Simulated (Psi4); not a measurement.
## MP2, SCS-MP2 and SOS-MP2 from spin components

System: C5H5N (SMILES C=C/C=C/C#N), singlet, at a GFN2-xTB geometry. Level: MP2/def2-SV(P) in Psi4. Sums are taken with unrounded values, so a last digit can differ.

The Psi4 input:
```
memory 2 GB

molecule mol {
0 1
  C    -2.833808    0.055998    0.304704
  C    -1.700696   -0.442310   -0.184949
  C    -0.404621    0.105109    0.118562
  C     0.741228   -0.393694   -0.372648
  C     1.996255    0.153798   -0.065296
  N     3.026430    0.596193    0.181576
  H    -2.835647    0.908684    0.963876
  H    -3.793142   -0.368474    0.065148
  H    -1.720728   -1.299626   -0.845682
  H    -0.375821    0.962696    0.778695
  H     0.750186   -1.250034   -1.035301
}

set basis def2-sv(p)
set reference rhf
set freeze_core true

energy('mp2')
print_variables()
```

It gave an SCF energy of -246.453847 Eh, a same-spin correlation energy of -0.197095 Eh and an opposite-spin one of -0.566557 Eh.

### Question
Work out the MP2, SCS-MP2 (6/5 and 1/3) and SOS-MP2 (1.3 and 0) correlation and total energies.

### Answer
MP2: -0.566557 + (-0.197095) = -0.763652 Eh, total -247.217499 Eh, as the program printed. SCS-MP2: 1.2 × (-0.566557) + (-0.197095)/3 = -0.745566 Eh, total -247.199413 Eh. SOS-MP2: 1.3 × (-0.566557) = -0.736524 Eh, total -247.190371 Eh. Opposite spins carry 74 % of the MP2 correlation; same-spin pairs are already kept apart by exchange.
